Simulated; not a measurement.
The gradient vanishes at this geometry of [H6NSi2]−.

```xyz
9

Si     1.5303    -0.2595    -0.0905
N     -0.0464    -0.2426    -0.5514
Si    -1.5411     0.2036    -0.0360
H      2.4532    -0.8532    -1.1322
H      2.1859     1.0815     0.2015
H      1.8841    -1.0583     1.1543
H     -2.0679    -0.4554     1.2294
H     -2.6345    -0.0942    -1.0382
H     -1.7636     1.6781     0.2632
```
Charge -1, spin multiplicity 1.

Question: Minimum or saddle, according to PBE0/def2-TZVPD, restricted?

Answer: Minimum. Vibrational wavenumbers (cm⁻¹): 42, 85, 92, 649, 697, 719, 723, 730, 949, 949, 953, 954 (the lowest ones).
